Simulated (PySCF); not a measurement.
Molecule: `C=C(C(N)=O)C(F)(F)F`, C₄H₄F₃NO.

Cartesian coordinates in Å; atom numbers follow the order of the lines, from 1:
```xyz
13

C    -0.8730    1.6543   -0.0190
C    -0.3004    0.4565   -0.0271
C     1.0984    0.3004    0.5138
N     1.6326   -0.9361    0.4619
O     1.6930    1.2509    0.9677
C    -1.0229   -0.7460   -0.5665
F    -2.2569   -0.4674   -0.9955
F    -0.3783   -1.3107   -1.6085
F    -1.1531   -1.7260    0.3510
H    -1.8675    1.8327   -0.3902
H    -0.3157    2.4869    0.3781
H     1.1743   -1.7484    0.0906
H     2.5651   -1.0464    0.8260
```

Frames of a GFN2-xTB Langevin trajectory at 200 K; GIAO PBE0/pcSseg-1 shieldings in PySCF, gas phase, non-relativistic; equivalent atoms averaged within each frame.

Referencing at the same level of theory: $^{13}$C (186.93 ppm), $^{1}$H (31.72 ppm) vs TMS; $^{15}$N (267.73 ppm) vs NH3; H2O for $^{17}$O (336.08 ppm); $^{19}$F (170.95 ppm) against CFCl3. The references are static minima.

Q: How do the shifts (ppm) fluctuate along the trajectory?

A: 
```csv
time (fs),C3,C1,C2,C6,N4,O5,F7/F8/F9,H11,H10,H12
250,165.3,145.0,135.0,131.6,114.8,422.9,-79.1,7.84,6.67,5.44
425,162.2,149.9,143.6,130.7,116.8,377.7,-81.1,8.18,7.26,5.02
625,163.5,150.0,147.3,135.9,118.4,388.2,-73.6,8.73,6.45,5.52
800,158.0,134.9,155.4,134.3,110.8,424.2,-73.0,5.62,6.28,4.20
1000,169.6,145.4,147.0,138.8,109.2,457.1,-64.3,6.96,6.46,5.32
mean of frames,163.7,145.0,145.6,134.3,114.0,414.0,-74.2,7.47,6.63,5.10
standard deviation,4.2,6.2,7.4,3.3,3.9,31.7,6.5,1.22,0.38,0.54
```

5 frames give an uncertainty of the mean of about the standard deviation over 2.2 at best, since frames this close in time may not be independent; classical motion lacks zero-point vibration, and the reference would need the same averaging.

Timing: 5 timed runs behind this (PBE0/pcSseg-1 NMR shielding; inputs of 13 atoms) needed 12 s of wall time each, on one thread of AMD EPYC 9R45. The hosts were shared with other jobs.
